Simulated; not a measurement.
Species: Lv I. Configuration: [Rn] 5f14 6d10 7s2 7p4 (a chosen configuration; the ground configuration is not known). Calculated with a radial shooting solver on a logarithmic mesh with Libxc functionals: Dirac Kohn-Sham, XLYP, spin-unpolarised, spherical densities, point nucleus; open shells are shared between the two j in proportion to 2j + 1.

Spin-orbit splittings of the eigenvalues, e(l+1/2) - e(l-1/2), with zeta = 2 splitting/(2l+1) and mean radii in bohr:

| shell | occ. | splitting (eV) | zeta (eV) | <r> j=l-1/2 | <r> j=l+1/2 |
|---|---|---|---|---|---|
| 2p | 6 | 13450 | 8970 | 0.02852 | 0.04282 |
| 3p | 6 | 3279 | 2186 | 0.09169 | 0.1172 |
| 3d | 10 | 526.0 | 210.4 | 0.09966 | 0.1064 |
| 4p | 6 | 945.7 | 630.5 | 0.2092 | 0.2553 |
| 4d | 10 | 144.3 | 57.73 | 0.2463 | 0.2580 |
| 4f | 14 | 42.96 | 12.27 | 0.2369 | 0.2424 |
| 5p | 6 | 278.0 | 185.4 | 0.4263 | 0.5148 |
| 5d | 10 | 37.75 | 15.10 | 0.5399 | 0.5649 |
| 5f | 14 | 8.513 | 2.432 | 0.6351 | 0.6500 |
| 6p | 6 | 63.49 | 42.33 | 0.8889 | 1.109 |
| 6d | 10 | 5.554 | 2.222 | 1.363 | 1.457 |
| 7p | 4 | 6.439 | 4.293 | 2.342 | 3.397 |

The calculation behind this took 0.28 s on one thread (processor not recorded).
